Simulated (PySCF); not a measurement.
Finite-field polarisability of Ne(2+) (neon, charge +2)

[He] 2s2 2p4, high-spin 3P determinant. Calculation: PySCF 2.14, in aug-cc-pVQZ (6s5p4d3f2g, 80 functions); the non-relativistic Hamiltonian (point nucleus). Frozen: 1s2. Energy changes in a uniform field (μhartree):

| axis | F (au) | HF | MP2 | CCSD | CCSD(T) |
| --- | --- | --- | --- | --- | --- |
| x | 0.015 | -101.817 | -102.166 | -102.062 | -102.165 |
| x | 0.03 | -407.283 | -408.681 | -408.268 | -408.678 |
| y | 0.017 | -98.551 | -101.128 | -101.485 | -101.691 |
| y | 0.034 | -394.279 | -404.594 | -406.024 | -406.850 |

By symmetry the remaining axis equals x.

Derive α along x at CCSD(T) from the two fields.

With ΔE = −αF²/2 − γF⁴/24, α = −(16 ΔE(F) − ΔE(2F))/(6F²) = 0.9081 bohr³.

And the mean polarisability at each level?

The components xx, yy, zz at CCSD(T) are 0.9081, 0.7037, 0.9081, the third axis being equal by symmetry to one of the two computed. Means: HF 0.8307, MP2 0.8387, CCSD 0.8389, CCSD(T) 0.8400 bohr³.
